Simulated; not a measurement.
The numbers below are computed, except where a source is named.
Task: Level of theory: scalar-relativistic Kohn-Sham, LB94 model potential, spin-polarised, spherical densities, finite nucleus; open shells are filled with parallel spins first (spin-orbit coupling, left out, can overturn this in heavy ions); Fermi nuclear charge, rms radius of each element as measured or else 0.836 A^(1/3) + 0.57 fm (a radial shooting solver on a logarithmic mesh with Libxc functionals). Response by self-consistent Sternheimer equations with the Hartree and adiabatic LDA kernel, the relativistic mass of each level held fixed and spin-orbit coupling left out. For heavy and open-shell atoms this level of theory can miss by tens of per cent. Rank Pm, Ag2+, Sm+, Mn3+, V+, Ra+, Pb (NIST ground configurations) by static dipole polarisability, largest first.

Result: Pm 143.3, Ra+ 78.32, Sm+ 61.41, Pb 52.90, V+ 11.97, Ag2+ 5.902, Mn3+ 1.993 bohr^3.

Run times: 7 timed runs behind this took 0.64 to 2.3 s of wall time each (median 1.7 s), on one thread (processor not recorded).
